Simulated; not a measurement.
Valence configurations of Pa II (all share [Rn]). All-electron calculation, Dirac Kohn-Sham, BLYP, spin-unpolarised, spherical densities, point nucleus; open shells fill j = l - 1/2 first. Program: a radial shooting solver on a logarithmic mesh with Libxc functionals. Energies are relative to 5f2 7s2; eigenvalues in eV.

| valence | E (eV) | e(5f5/2) | e(6d3/2) | e(7p1/2) | e(7s1/2) |
|---|---|---|---|---|---|
| 5f2 7s2 | 0.000 | -9.409 | - | - | -9.612 |
| 5f3 7s1 | 1.631 | -5.665 | - | - | -8.561 |
| 6d2 7s2 | 5.420 | - | -10.835 | - | -10.563 |
| 5f1 7s2 7p1 | 5.204 | -14.926 | - | -7.489 | -11.240 |
| 5f3 6d1 | 3.222 | -4.705 | -6.395 | - | - |
| 6d2 7s1 7p1 | 9.133 | - | -11.531 | -7.317 | -11.073 |
| 5f1 6d2 7s1 | 2.098 | -10.992 | -8.854 | - | -9.499 |
| 5f1 6d1 7s2 | 1.620 | -12.470 | -9.803 | - | -10.110 |
| 6d2 7s1.5 7p0.5 | 7.265 | - | -11.187 | -7.110 | -10.822 |
| 5f1.5 6d0.5 7s2 | 0.554 | -10.897 | -9.290 | - | -9.866 |

NIST lists [Rn] 5f2 7s2 as the ground configuration; this level of theory agrees among the configurations tried. The energies are those of spherical spin-averaged densities, not of single terms.

Cost: 10 timed runs behind this took 0.26 to 0.31 s of wall time each (median 0.29 s), on one thread (processor not recorded).
